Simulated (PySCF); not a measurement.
Computed with B3LYP-D3(BJ)/def2-TZVP (PySCF 2.14.0). Gas-phase values, no solvent. One relaxed conformer stands for a flexible species; it need not be the lowest. B3LYP has the VWN-RPA correlation part, as in Gaussian. 

Reference species (SMILES): `CCCCC` (C–C–C–C torsion -180°, C–C–C–C torsion 180°) (neutral, multiplicity 1).

- HOMO: -8.68 eV

Changed species: `CCC(C)C` (C–C–C–C torsion 63°).

Question: Predict the effect on the HOMO.

Answer: the HOMO increases by 0.07 eV, to -8.61 eV.
